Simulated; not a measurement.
A structure relaxed at PBE-D4/def2-SVP, charge 0, singlet:

Cartesian coordinates in Å:
```
C -2.403 0.865 -2.559
C -2.011 -1.580 -0.007
C 3.209 -0.360 -0.054
C 0.846 -1.940 1.068
C 0.364 0.071 -1.236
C -1.810 1.485 0.442
C 1.073 1.059 1.618
C -1.349 -0.500 2.765
Si -0.563 0.499 -2.842
Si 2.226 0.004 -1.638
Si -0.179 -1.606 -0.503
Si -2.782 2.014 -1.099
Si -2.373 -0.164 1.204
Si 2.696 -2.041 0.666
Si 2.928 1.023 1.218
Si 0.504 -0.594 2.371
Si 0.052 1.438 0.059
H -2.807 1.324 -3.488
H -2.950 -0.092 -2.422
H -2.243 -2.546 0.494
H -2.665 -1.527 -0.902
H 4.290 -0.393 -0.317
H 0.522 -2.923 1.481
H -1.976 2.276 1.212
H 0.886 1.872 2.357
H -1.681 -1.453 3.233
H -1.520 0.302 3.517
H -0.413 -0.638 -3.824
H 0.076 1.723 -3.449
H 2.484 -1.067 -2.669
H 2.662 1.325 -2.220
H 0.076 -2.690 -1.524
H -4.264 2.011 -0.812
H -2.386 3.421 -1.473
H -3.847 -0.099 1.529
H 2.959 -3.139 -0.335
H 3.496 -2.346 1.909
H 3.729 0.757 2.469
H 3.374 2.350 0.654
H 1.292 -0.886 3.626
H 0.480 2.768 -0.518
```

Problem. Give its formula.

Solution. C₈H₂₄Si₉, a nanocrystal cut from zinc blende SiC (hydrogen-capped).

Problem. Summarise the bond lengths by kind (pairs closer than 1.2 times the sum of covalent radii, bridged metal pairs left out).

Solution. 22 × C–Si 1.90 to 1.91 Å; 14 × H–Si 1.51 Å; 10 × C–H 1.11 to 1.12 Å.

The PBE-D4/def2-SVP relaxation behind this (41 atoms in its input) took 16 s of wall time on one NVIDIA H100 GPU, with 2 threads of AMD EPYC 7R13. The command was `dft run in.yaml --threads 2 --pin off --events-out ev --progress --plain --max-ram 22528MiB --backend cuda --devices 0, --max-vram 18GiB`. The host and GPU were shared with other jobs. The program was a development build.
